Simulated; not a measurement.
The numbers below are computed, except where a source is named.
Species: Eu2+. Configuration: [Xe] 4f7.

Level of theory: scalar-relativistic Kohn-Sham, LDA (Slater exchange, Perdew-Wang correlation), spin-polarised, spherical densities, point nucleus; open shells are filled with parallel spins first (spin-orbit coupling, left out, can overturn this in heavy ions) (a radial shooting solver on a logarithmic mesh with Libxc functionals).

Energy parts (hartree):
| part | energy |
|---|---|
| total | -10836.3296 |
| kinetic | 11607.4074 |
| electron-nucleus | -26392.5483 |
| Hartree | 4183.4752 |
| exchange-correlation | -234.6639 |

Orbitals (lengths in bohr, moments of r in powers of bohr; <r^-3> diverges for s and p1/2; r(max) is where P^2 peaks):
\begin{tabular}{lrrrrrr}
orbital & occ. & eigenvalue (hartree) & <r^2> & <1/r> & r(max) & <r^-3> \\ \hline
1s down & 1 & -1776.376 & 0.0006801 & 70.18 & 0.01421 & - \\
1s up & 1 & -1776.376 & 0.0006801 & 70.18 & 0.01421 & - \\
2s up & 1 & -292.1229 & 0.01069 & 16.26 & 0.08062 & - \\
2s down & 1 & -292.1197 & 0.01069 & 16.26 & 0.08062 & - \\
2p up & 3 & -260.4332 & 0.008596 & 15.23 & 0.06514 & 10770 \\
2p down & 3 & -260.4310 & 0.008596 & 15.23 & 0.06514 & 10770 \\
3s up & 1 & -64.65168 & 0.07137 & 5.954 & 0.2291 & - \\
3s down & 1 & -64.56404 & 0.07126 & 5.959 & 0.2290 & - \\
3p up & 3 & -54.78956 & 0.07147 & 5.607 & 0.2247 & 2241 \\
3p down & 3 & -54.70268 & 0.07134 & 5.613 & 0.2245 & 2246 \\
3d up & 5 & -41.56757 & 0.06015 & 5.324 & 0.1837 & 303.5 \\
3d down & 5 & -41.49962 & 0.05999 & 5.329 & 0.1836 & 304.2 \\
4s up & 1 & -13.26915 & 0.3624 & 2.508 & 0.5276 & - \\
4s down & 1 & -13.06717 & 0.3624 & 2.508 & 0.5273 & - \\
4p up & 3 & -10.02419 & 0.4097 & 2.306 & 0.5507 & 498.5 \\
4p down & 3 & -9.82344 & 0.4099 & 2.305 & 0.5504 & 497.9 \\
4d up & 5 & -5.50311 & 0.4979 & 2.025 & 0.5734 & 56.05 \\
4d down & 5 & -5.30534 & 0.4999 & 2.022 & 0.5731 & 55.87 \\
5s up & 1 & -2.18638 & 2.114 & 0.9677 & 1.228 & - \\
5s down & 1 & -2.07644 & 2.185 & 0.9494 & 1.240 & - \\
5p up & 3 & -1.40585 & 2.921 & 0.8145 & 1.394 & 67.53 \\
5p down & 3 & -1.32255 & 3.065 & 0.7926 & 1.418 & 62.87 \\
4f up & 7 & -0.65638 & 1.172 & 1.430 & 0.5920 & 6.968 \\
5d up & 0 & -0.51889 & 7.001 & 0.5216 & 1.978 & 3.448 \\
6s up & 0 & -0.51856 & 13.21 & 0.3701 & 3.105 & - \\
6s down & 0 & -0.50123 & 13.79 & 0.3625 & 3.172 & - \\
4f down & 0 & -0.48778 & 1.454 & 1.368 & 0.5958 & 6.483 \\
5d down & 0 & -0.48380 & 7.680 & 0.4955 & 2.066 & 2.969 \\
\end{tabular}

The highest occupied level is 4f up at -17.861 eV. Summed over all electrons, <r^2> = 39.88 bohr^2, which gives a Langevin (diamagnetic) susceptibility term of -31.6 x 10^-6 cm^3/mol. Spin moment in Bohr magnetons: 7. For comparison, the ionisation energy in NIST's Atomic Spectra Database is 24.84 eV (semi-empirical). In exact Kohn-Sham theory the highest level is minus the ionisation energy, but local and semilocal functionals leave it too shallow, through self-interaction and a potential that decays too fast; potentials with the right tail come closer.

Time and hardware: the calculation behind this took 0.25 s (wall time) on one thread (processor not recorded).
